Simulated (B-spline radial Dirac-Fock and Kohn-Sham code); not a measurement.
**Muonic X-ray lines of ²¹²Rn**

Nucleus: ²¹²Rn, Fermi distribution (skin thickness 2.3 fm), rms radius 5.5915 fm (measured, Angeli and Marinova 2013).

Method: the Dirac equation of a negative muon with reduced mass in the field of a spherical finite nucleus, with the Uehling potential to all orders; nuclear polarisation, deformation, hyperfine structure, self-energy, higher-order vacuum polarisation, relativistic recoil and electron screening are left out. Computed with a B-spline atomic structure program.

```
    transition  energy (keV)  point nucleus, no QED (keV)
 2p3/2 → 1s1/2          6213                        18050
 2p1/2 → 1s1/2          6008                        17370
 3p3/2 → 1s1/2          8981                        20990
 3d5/2 → 2p3/2          2715                         2997
 3d3/2 → 2p1/2          2869                         3627
 4f7/2 → 3d5/2          1033                         1029
 4f5/2 → 3d3/2          1073                         1072
 5g9/2 → 4f7/2         475.1                        472.7
6h11/2 → 5g9/2         256.8                        255.9
```

The 2p fine-structure splitting is 205.1 keV, and 2s lies 1369 keV above 2p1/2.
